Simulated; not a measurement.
Po XLI, 44 electrons, occupied as [Kr] 4d8.

All-electron calculation, non-relativistic Kohn-Sham, LDA (Slater exchange, Perdew-Wang correlation), spin-unpolarised, spherical densities, point nucleus; relativity is left out, which matters for an element this heavy. Program: a radial shooting solver on a logarithmic mesh with Libxc functionals.

Energy parts (hartree):
| part | energy |
|---|---|
| total | -19697.7943 |
| kinetic | 19693.6618 |
| electron-nucleus | -43828.7275 |
| Hartree | 4733.0509 |
| exchange-correlation | -295.7795 |

Orbitals (lengths in bohr, moments of r in powers of bohr; r(90%) holds 90 % of the orbital's charge):
orbital  occ.  eigenvalue (hartree)  r(90%)       <r^4>
1s          2             -3114.641  0.0320   4.743e-07
2s          2             -581.2002   0.116  0.00007540
2p          6             -562.6564   0.103  0.00004700
3s          2             -187.3988   0.273    0.002389
3p          6             -178.6946   0.265    0.002084
3d         10             -162.5128   0.239    0.001349
4s          2             -83.33598   0.534     0.03565
4p          6             -79.42786   0.534     0.03540
4d          8             -72.37587   0.529     0.03333
5s          0             -46.85308   0.902      0.2999
5p          0             -44.98052   0.913      0.3126

The highest occupied level is 4d at -1969.4 eV. Summed over all electrons, <r^2> = 3.108 bohr^2, which gives a Langevin (diamagnetic) susceptibility term of -2.46 x 10^-6 cm^3/mol.

Time and hardware: the calculation behind this needed 0.07 s (wall time) on one thread (processor not recorded).
